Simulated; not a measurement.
Harmonic frequencies (cm⁻¹) at PBE0-D4/def2-TZVP from the program: 217, 309, 412, 507, 771, 882, 891, 924, 949, 1040, 1094, 1156, 1167, 1192, 1224, 1290, 1459, 1481, 1674, 3063, 3076, 3110, 3129, 3238.

(1) Which molecule is it?
A. `C=C=C(C)Cl`
B. `C[SiH2][O][ZnH]`
C. `ClC1C=CC1`
D. `ClC1=CCC1`

Results:

(1) D.

Wall times of runs on species here: PBE0-D4/def2-TZVP vibrational analysis (4 runs), 2.1 to 3.1 min each. They ran on 2 to 4 threads of various AMD EPYC and Arm Neoverse processors (where recorded), plus one NVIDIA H100 GPU for one of the runs. Some shared hosts and GPUs; development build.
